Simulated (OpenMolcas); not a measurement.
## A ladder of methods for CH2ClNSi (SMILES N#C[SiH2]Cl)

The species is CH2ClNSi (6 atoms), meant as a singlet with charge 0. SMILES: `N#C[SiH2]Cl`. The coordinates come from a PBE0-D4/def2-TZVP relaxation.

```xyz
6

N     0.7184   -2.1817    0.8714
C     0.4115   -1.1475    0.4684
Si   -0.0524    0.5213   -0.1672
Cl   -1.8908    0.3884   -1.0283
H     0.9519    0.9125   -1.1739
H    -0.0967    1.4430    0.9832
```

Quantity: the vertical ionisation energy (to the doublet cation), in eV. The values are calculated.

```csv
level,kind,program,value (eV),CPU time (all runs)
SVWN5/def2-SVPD,LDA,OpenMolcas,11.51,1.9 min
BLYP/def2-SVPD,GGA,OpenMolcas,11.25,2.6 min
revPBE/def2-SVPD,GGA,OpenMolcas,11.36,2.7 min
TPSS/def2-SVPD,meta-GGA,OpenMolcas,11.50,3.7 min
r2SCAN/def2-SVPD,meta-GGA,OpenMolcas,11.64,3 min
B3LYP/def2-SVPD,global hybrid,OpenMolcas,11.81,2.1 min
BHLYP/def2-SVPD,global hybrid,OpenMolcas,12.20,1.8 min
M06-2X/def2-SVPD,hybrid meta-GGA,OpenMolcas,12.25,2.3 min
```

The values span 11.25 to 12.25 eV. CPU times are rough (shared hosts, several kinds of processor and program).
